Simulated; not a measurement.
The same redistribution along the group F, Cl, Br.

Program: an electronic-structure code. Geometries: PBE0-D4/def2-TZVP. ΔE: electronic, gas phase. CCSD(T)/CBS adds triple-zeta CCSD(T) − MP2 to the extrapolated MP2 energy (def2 sets, frozen cores). DFT in def2-TZVPP. B3LYP here is the variant with VWN-RPA as its local correlation; programs differ in this. For Br outer-core shells are correlated without core-valence functions, which leaves a few kJ/mol of doubt a bond. Scalar relativity is left out up to krypton. Each species was taken in one conformer, which may not be the lowest. Close contacts that the SMILES don't draw, and that count in the energies: Cl···B 2.13 Å in `BC(C)Cl`; Br···B 2.28 Å in `BC(C)Br`.

```json
{"reaction": "`BC(F)[SiH3]` + `C[O][Zn][O][SiH3]` → `[SiH3][O][Zn][O][SiH3]` + `BC(C)F`", "ωB97X-V (eV)": "-1.87", "MP2/CBS(def2) (eV)": "-2.03", "B3LYP-D4 (eV)": "-1.81", "CCSD(T)/CBS(def2) (eV)": "-1.95"}
{"reaction": "`BC([SiH3])Cl` + `C[O][Zn][O][SiH3]` → `[SiH3][O][Zn][O][SiH3]` + `BC(C)Cl`", "ωB97X-V (eV)": "-1.85", "MP2/CBS(def2) (eV)": "-2.04", "B3LYP-D4 (eV)": "-1.82", "CCSD(T)/CBS(def2) (eV)": "-1.95"}
{"reaction": "`BC([SiH3])Br` + `C[O][Zn][O][SiH3]` → `[SiH3][O][Zn][O][SiH3]` + `BC(C)Br`", "ωB97X-V (eV)": "-1.89", "MP2/CBS(def2) (eV)": "-2.10", "B3LYP-D4 (eV)": "-1.89", "CCSD(T)/CBS(def2) (eV)": "-2.01"}
```

Largest T1 diagnostic: 0.016, for `C[O][Zn][O][SiH3]`.

Wall-clock times of runs on species here (10 to 11 atoms): PBE0-D4/def2-TZVPP single point (8 runs), 2.1 to 7.5 s each on 2 to 4 threads, plus one NVIDIA H100 GPU for 2 of the runs; PBE0-D4/def2-TZVP vibrational analysis (6 runs), 61 s to 4.4 min each on 2 threads, plus one NVIDIA H100 GPU for 2 of the runs. They ran on various AMD EPYC, Arm Neoverse and Intel Xeon processors. The hosts and some GPUs were shared with other jobs. The program was a development build.
